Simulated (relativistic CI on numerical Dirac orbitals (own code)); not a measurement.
# Electric-dipole lines of Lv113+

Method of calculation: Dirac-Coulomb-Breit CI, orbitals from a KLI potential per configuration, a model potential for QED, unscaled Slater integrals (own radial code, finite nucleus).

CI space (outside the closed core 1s2): 2s, 2p, 3s, 3p, 3d, 4s, 4p, 4d, 4f, 5s, 5p, 5d, 5f, 5g, 6s, 6p, 6d. Levels of other configurations are missing.

```tsv
λ vac (nm)	Lower	Upper	A (s⁻¹)	gf	Branching (%)
0.02534	2p 2P°_1/2 [2]	4d 2D_3/2 [12]	4.76e+15	1.83e-01	76.5
0.03120	2p 2P°_1/2 [2]	3d 2D_3/2 [7]	1.18e+16	6.89e-01	84.2
0.03477	2s 2S_1/2 [1]	3p 2P°_1/2 [5]	7.51e+15	2.72e-01	99.4
0.03547	2p 2P°_3/2 [3]	4d 2D_5/2 [14]	3.50e+15	3.96e-01	73.3
0.04722	2p 2P°_3/2 [3]	3d 2D_5/2 [8]	1.06e+16	2.12e+00	97.0
0.04882	2p 2P°_3/2 [3]	3d 2D_3/2 [7]	1.73e+15	2.47e-01	12.3
0.05882	2p 2P°_3/2 [3]	3s 2S_1/2 [4]	2.90e+15	3.00e-01	81.0
0.08521	2s 2S_1/2 [1]	2p 2P°_3/2 [3]	1.49e+15	6.50e-01	99.2
0.09090	3p 2P°_3/2 [6]	5d 2D_5/2 [21]	5.90e+14	4.39e-01	23.7
0.09091	3d 2D_3/2 [7]	5f 2F°_5/2 [20]	8.28e+14	6.15e-01	58.6
0.09202	3p 2P°_1/2 [5]	4d 2D_3/2 [12]	5.98e+14	3.04e-01	9.6
0.09637	3d 2D_5/2 [8]	5f 2F°_7/2 [23]	7.70e+14	8.58e-01	59.8
0.10559	3s 2S_1/2 [4]	4p 2P°_1/2 [10]	9.26e+14	3.10e-01	22.5
0.12972	3p 2P°_3/2 [6]	4d 2D_5/2 [14]	1.15e+15	1.74e+00	24.2
0.12975	3d 2D_3/2 [7]	4f 2F°_5/2 [13]	2.36e+15	3.58e+00	88.7
0.13492	3p 2P°_3/2 [6]	4d 2D_3/2 [12]	2.20e+14	2.40e-01	3.5
0.13986	3d 2D_5/2 [8]	4f 2F°_7/2 [15]	2.31e+15	5.41e+00	94.6
0.16720	3p 2P°_3/2 [6]	4s 2S_1/2 [9]	7.69e+14	6.45e-01	35.2
0.18571	4p 2P°_3/2 [11]	6d 2D_5/2 [29]	1.44e+14	4.47e-01	9.9
0.24062	4s 2S_1/2 [9]	5p 2P°_1/2 [17]	2.00e+14	3.48e-01	8.8
0.27856	4p 2P°_3/2 [11]	5d 2D_5/2 [21]	2.31e+14	1.61e+00	9.2
0.27866	4d 2D_3/2 [12]	5f 2F°_5/2 [20]	4.15e+14	2.90e+00	29.4
0.28721	3s 2S_1/2 [4]	3p 2P°_3/2 [6]	2.45e+14	1.21e+00	13.7
0.28928	3p 2P°_1/2 [5]	3d 2D_3/2 [7]	1.76e+14	8.82e-01	1.3
0.29738	4f 2F°_5/2 [13]	5g 2G_7/2 [22]	7.19e+14	7.62e+00	93.1
0.29744	4d 2D_5/2 [14]	5f 2F°_7/2 [23]	4.36e+14	4.62e+00	33.8
0.30607	4f 2F°_7/2 [15]	5g 2G_9/2 [24]	7.16e+14	1.01e+01	96.5
0.36698	4d 2D_3/2 [12]	5p 2P°_1/2 [17]	1.40e+14	5.64e-01	6.1
0.36733	4p 2P°_3/2 [11]	5s 2S_1/2 [16]	2.47e+14	1.00e+00	19.4
0.51346	5p 2P°_3/2 [18]	6d 2D_5/2 [29]	6.66e+13	1.58e+00	4.6
0.58603	5d 2D_5/2 [21]	6p 2P°_3/2 [27]	2.50e+13	5.16e-01	5.2
0.68732	5d 2D_3/2 [19]	6p 2P°_1/2 [26]	6.36e+13	9.00e-01	4.6
0.68794	5p 2P°_3/2 [18]	6s 2S_1/2 [25]	9.60e+13	1.36e+00	12.2
0.69919	4s 2S_1/2 [9]	4p 2P°_3/2 [11]	5.87e+13	1.72e+00	4.9
0.70271	4p 2P°_1/2 [10]	4d 2D_3/2 [12]	5.22e+13	1.55e+00	0.8
1.3992	5s 2S_1/2 [16]	5p 2P°_3/2 [18]	1.88e+13	2.21e+00	2.5
1.4049	5p 2P°_1/2 [17]	5d 2D_3/2 [19]	1.79e+13	2.12e+00	0.5
1.4399	3p 2P°_3/2 [6]	3d 2D_5/2 [8]	1.95e+12	3.64e-01	0.0
2.4652	6s 2S_1/2 [25]	6p 2P°_3/2 [27]	7.34e+12	2.67e+00	1.5
2.4744	6p 2P°_1/2 [26]	6d 2D_3/2 [28]	7.18e+12	2.64e+00	0.4
3.3575	4p 2P°_3/2 [11]	4d 2D_5/2 [14]	6.63e+11	6.72e-01	0.0
3.3760	4d 2D_3/2 [12]	4f 2F°_5/2 [13]	3.89e+11	3.99e-01	0.0
6.5424	5p 2P°_3/2 [18]	5d 2D_5/2 [21]	2.47e+11	9.50e-01	0.0
6.5827	5d 2D_3/2 [19]	5f 2F°_5/2 [20]	1.88e+11	7.34e-01	0.0
11.324	6p 2P°_3/2 [27]	6d 2D_5/2 [29]	1.05e+11	1.21e+00	0.0
```

Terms are leading LS components. Brackets give the number of a level in order of energy, since labels repeat. The list gives strong lines, with weight on those to low levels, without lines whose two gauges differ by over a factor of 2.5. Levels whose partners in the same complex of configurations lie outside the list can be far off, and so can their lines. Rates are taken at the computed energies, electric ones in the length gauge.

At this charge energies of transitions that change n are usually good to better than 1 %, and those within a shell (Δn = 0) to a few per cent.

The calculation behind this took 1.6 s of wall time on one thread (processor not recorded).
